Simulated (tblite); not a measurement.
Compound: C₇H₉NO.
Atom-mapped SMILES: `[CH:1]#[C:2][C:3](=[O:4])[NH:5][CH2:6][CH2:7][CH:8]=[CH2:9]` (hydrogens: H10 on C1; H11 on N5; H12, H13 on C6; H14, H15 on C7; H16 on C8; H17, H18 on C9)

Computed with GFN2-xTB (tblite), gas phase: Langevin dynamics at 400 K from the optimised GFN2-xTB geometry, time step 0.5 fs, friction 0.01 fs⁻¹, 2000 steps. The instantaneous temperature is 2·E(kin)/(3Nk) with all 3N coordinates.

```csv
t (fs),T (K),E(pot) above start (eV),C1≡C2 (Å),C2–C3 (Å),C3=O4 (Å),C3–N5 (Å),N5–C6 (Å),C1–H10 (Å),C2–C3–N5–C6 (°)
0,339,0.000,1.199,1.450,1.212,1.356,1.442,1.051,178
25,248,0.424,1.217,1.450,1.204,1.371,1.417,1.055,172
50,321,0.552,1.187,1.449,1.229,1.365,1.465,1.058,175
75,214,0.727,1.201,1.440,1.239,1.353,1.451,1.033,167
100,252,0.684,1.225,1.440,1.201,1.393,1.447,1.093,171
125,290,0.609,1.188,1.502,1.197,1.370,1.437,1.030,165
150,293,0.682,1.197,1.444,1.229,1.358,1.428,1.075,169
175,349,0.588,1.241,1.427,1.220,1.358,1.447,1.051,174
200,332,0.821,1.182,1.496,1.195,1.369,1.451,1.099,179
225,303,0.831,1.231,1.447,1.211,1.342,1.462,1.004,166
250,290,0.863,1.216,1.451,1.238,1.338,1.489,1.114,165
275,343,0.936,1.180,1.503,1.211,1.317,1.471,1.002,168
300,356,0.897,1.228,1.461,1.198,1.357,1.453,1.123,179
325,478,0.777,1.227,1.421,1.230,1.311,1.427,0.984,170
350,341,0.848,1.164,1.504,1.215,1.393,1.443,1.133,150
375,260,0.770,1.217,1.413,1.193,1.361,1.394,1.000,154
400,376,0.632,1.212,1.470,1.230,1.371,1.441,1.125,160
425,298,0.728,1.172,1.489,1.232,1.338,1.466,0.978,156
450,267,0.929,1.214,1.428,1.188,1.364,1.517,1.139,147
475,468,0.676,1.214,1.489,1.215,1.383,1.514,1.014,165
500,489,0.737,1.175,1.433,1.209,1.367,1.394,1.080,173
525,356,1.070,1.221,1.446,1.212,1.374,1.383,1.046,171
550,392,0.959,1.222,1.458,1.210,1.433,1.456,1.087,169
575,378,1.068,1.159,1.404,1.249,1.394,1.454,0.992,165
600,357,0.821,1.208,1.412,1.210,1.405,1.443,1.130,170
625,366,0.969,1.210,1.481,1.208,1.405,1.405,1.015,178
650,417,1.033,1.193,1.498,1.265,1.366,1.432,1.112,177
675,403,1.216,1.207,1.390,1.229,1.345,1.440,1.000,177
700,436,1.219,1.208,1.459,1.176,1.403,1.447,1.119,176
725,417,1.107,1.185,1.472,1.205,1.400,1.454,0.982,177
750,364,1.075,1.190,1.392,1.256,1.352,1.492,1.137,179
775,301,0.805,1.227,1.415,1.230,1.383,1.488,1.011,174
800,343,0.775,1.210,1.513,1.199,1.375,1.446,1.112,167
825,362,0.818,1.192,1.435,1.193,1.339,1.436,1.048,170
850,358,0.879,1.197,1.445,1.222,1.364,1.450,1.075,169
875,357,0.801,1.218,1.471,1.219,1.410,1.444,1.077,-172
900,351,0.886,1.196,1.416,1.188,1.418,1.434,1.090,-160
925,444,0.817,1.190,1.444,1.226,1.426,1.466,1.050,-164
950,445,0.713,1.221,1.440,1.245,1.389,1.437,1.077,-179
975,312,0.811,1.196,1.433,1.233,1.380,1.422,1.059,180
1000,325,0.753,1.184,1.416,1.206,1.383,1.470,1.077,179
```

Problem. From 500 fs on, how do temperature and potential energy compare with equipartition?

Solution. The mean temperature of these 21 frames is 380 K against the target 400 K, and the mean potential energy 0.92 eV against 48 × kT/2 = 0.83 eV for 48 classical harmonic modes. For 18 atoms in a canonical ensemble the temperature itself scatters by T·√(2/(3N)) = 77 K; here its standard deviation is 47 K. The whole run lasts only 10 friction times of 100 fs, so these averages carry a wide statistical error.

Problem. What are the kinetic and total energies of the listed frame with the highest potential energy?

Solution. The one at 700 fs, 1.219 eV above the start. Its kinetic energy is 3NkT/2 = 1.013 eV at 436 K, so the sum is 2.23 eV; over the listed frames the sum runs from 0.79 to 2.23 eV, since the thermostat adds and removes energy.

Problem. How much do the listed bonds fluctuate from 500 fs on?

Solution. 
```tsv
bond	at the start (Å)	mean (Å)	standard deviation (Å)
C1≡C2	1.199	1.200	0.017
C2–C3	1.450	1.442	0.032
C3=O4	1.212	1.219	0.022
C3–N5	1.356	1.386	0.025
N5–C6	1.442	1.442	0.026
C1–H10	1.051	1.066	0.044
```

The motion is classical and holds no zero-point motion.

The cost below is that of the whole dynamics run. Hardware: AMD EPYC 9R45, one thread, no GPU, shared host with 96 logical CPUs at a one-minute load of 35. Cost: 9.4 s of wall time, 0.18 GiB resident at most.
